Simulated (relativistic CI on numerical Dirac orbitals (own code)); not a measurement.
**Fl105+: computed level list**

Computed by Dirac-Coulomb-Breit CI, orbitals from a KLI potential per configuration, model QED, unscaled Slater integrals (own radial code, finite nucleus).

Configurations in the expansion (outside the closed core 1s2): 2s2 2p5, 2s 2p6, 2s2 2p4 3s, 2s2 2p4 3p, 2s2 2p4 3d, 2p6 3s, 2s 2p5 3s, 2p6 3p, 2s2 2p4 4s, 2p6 3d, 2s2 2p4 4p, 2s 2p5 3p, 2s2 2p3 3s2, 2s2 2p4 4d, 2s2 2p4 4f, 2s 2p5 3d, 2s2 2p3 3s 3p, 2s2 2p4 5s, 2s2 2p3 3s 3d, 2s2 2p4 5p, 2s2 2p3 3p2, 2s2 2p4 5d, 2s2 2p4 5f, 2s2 2p4 5g, 2s2 2p3 3p 3d, 2s2 2p3 3d2, 2s 2p4 3s2, 2s 2p5 4s, 2s 2p4 3s 3p, 2s 2p5 4p, 2s 2p5 4d, 2s 2p5 4f, 2s 2p4 3s 3d, 2s 2p4 3p2, 2s 2p4 3p 3d, 2s 2p5 5s. Levels of other configurations are missing.

The lowest level is 2s2 2p5 2P°_3/2, with 100 % of that term; Hund's rules for 2s2 2p5 give 2P° with J = 3/2, in agreement.

| No. | Configuration | Term | J | E (eV) | % | Next component (%) |
| --- | --- | --- | --- | --- | --- | --- |
| 1 | 2s2 2p5 | 2P° | 3/2 | 0.0 | 100 |  |
| 2 | 2s2 2p5 | 2P° | 1/2 | 12221.0 | 100 |  |
| 3 | 2s 2p6 | 2S | 1/2 | 13105.9 | 100 |  |
| 4 | 2p4(3P) 3s | 4P | 5/2 | 18957.2 | 67 | 33 2D |
| 5 | 2p4(3P) 3s | 2P | 3/2 | 18979.9 | 56 | 33 2D |
| 6 | 2p4(1S) 3s | 2S | 1/2 | 19088.9 | 66 | 22 4P |
| 7 | 2p4(3P) 3p | 2D° | 5/2 | 19211.1 | 37 | 26 4D° |
| 8 | 2p4(3P) 3p | 4P° | 3/2 | 19215.2 | 30 | 26 2P° |
| 9 | 2p4(1S) 3p | 2P° | 1/2 | 19335.3 | 74 | 19 4D° |
| 10 | 2p4(3P) 3p | 4D° | 7/2 | 22720.4 | 67 | 33 2F° |
| 11 | 2p4(3P) 3p | 2D° | 5/2 | 22722.4 | 52 | 39 4P° |
| 12 | 2p4(1D) 3p | 2P° | 1/2 | 22724.9 | 52 | 37 2S° |
| 13 | 2p4(3P) 3p | 2P° | 3/2 | 22818.6 | 50 | 28 2D° |
| 14 | 2p4(1S) 3p | 2P° | 3/2 | 22870.9 | 72 | 11 4D° |
| 15 | 2p4(3P) 3d | 2F | 7/2 | 22966.7 | 39 | 30 2G |
| 16 | 2p4(1D) 3d | 2F | 5/2 | 22973.2 | 30 | 30 4D |
| 17 | 2p4(3P) 3d | 4D | 3/2 | 22976.7 | 31 | 30 2D |
| 18 | 2p4(3P) 3d | 4P | 1/2 | 22982.8 | 54 | 23 2P |
| 19 | 2p4(1S) 3d | 2D | 3/2 | 23097.7 | 70 | 17 4F |
| 20 | 2p4(3P) 3d | 4F | 9/2 | 23606.8 | 67 | 33 2G |
| 21 | 2p4(1D) 3d | 2F | 7/2 | 23608.7 | 50 | 40 4D |
| 22 | 2p4(3P) 3d | 2P | 1/2 | 23635.3 | 66 | 21 2S |
| 23 | 2p4(3P) 3d | 2D | 5/2 | 23673.0 | 53 | 20 4P |
| 24 | 2p4(3P) 3d | 2P | 3/2 | 23674.4 | 47 | 33 2D |
| 25 | 2p4(1S) 3d | 2D | 5/2 | 23754.2 | 70 | 9 4D |
| 26 | 2p4(3P) 4s | 4P | 5/2 | 29279.9 | 67 | 33 2D |
| 27 | 2p4(3P) 4s | 2P | 3/2 | 29287.2 | 56 | 33 2D |
| 28 | 2p4(3P) 4p | 2D° | 5/2 | 29380.1 | 37 | 26 4D° |
| 29 | 2p4(3P) 4p | 4P° | 3/2 | 29381.9 | 30 | 26 2P° |
| 30 | 2p4(1S) 4s | 2S | 1/2 | 29406.9 | 66 | 22 4P |
| 31 | 2p4(1S) 4p | 2P° | 1/2 | 29504.9 | 74 | 19 4D° |
| 32 | 2p4(3P) 4p | 4D° | 7/2 | 30812.1 | 67 | 33 2F° |
| 33 | 2p4(3P) 4p | 2D° | 5/2 | 30812.7 | 52 | 39 4P° |
| 34 | 2p4(1D) 4p | 2P° | 1/2 | 30813.6 | 52 | 37 2S° |
| 35 | 2p4(3P) 4p | 2P° | 3/2 | 30844.8 | 53 | 24 2D° |
| 36 | 2p4(3P) 4d | 2F | 7/2 | 30904.8 | 39 | 30 2G |
| 37 | 2p4(1D) 4d | 2F | 5/2 | 30907.2 | 30 | 29 4D |
| 38 | 2p4(3P) 4d | 4D | 3/2 | 30909.3 | 29 | 28 2D |
| 39 | 2p4(3P) 4d | 4P | 1/2 | 30910.5 | 54 | 23 2P |
| 40 | 2p4(1S) 4p | 2P° | 3/2 | 30943.0 | 69 | 10 4D° |
| 41 | 2p4(1S) 4d | 2D | 3/2 | 31031.4 | 72 | 16 4F |
| 42 | 2p4(3P) 4d | 4F | 9/2 | 31181.5 | 67 | 33 2G |
| 43 | 2p4(1D) 4d | 2F | 7/2 | 31182.2 | 50 | 40 4D |
| 44 | 2p4(3P) 4d | 2P | 1/2 | 31191.7 | 66 | 20 2S |
| 45 | 2p4(3P) 4d | 2D | 5/2 | 31205.3 | 53 | 18 4P |

Energies count from the lowest computed level; ° marks odd parity. Percentages are summed over parent terms; the parents shown are those of the largest component, closed shells are left out there.

The mean weight of the leading LS term, summed over parents, in these 45 levels is 57 %, and that of the leading jj configuration (from the same eigenvectors) 100 %, so jj coupling describes them better and the LS labels are nominal.

At this charge energies of transitions that change n are usually good to better than 1 %, and those within a shell (Δn = 0) to a few per cent.

LS names give the leading component of a level, which can be under half, so a name can repeat, a term be missing and a line seem to break the LS rules.

Cost: the calculation behind this took 2 s (wall time) on one thread (processor not recorded).
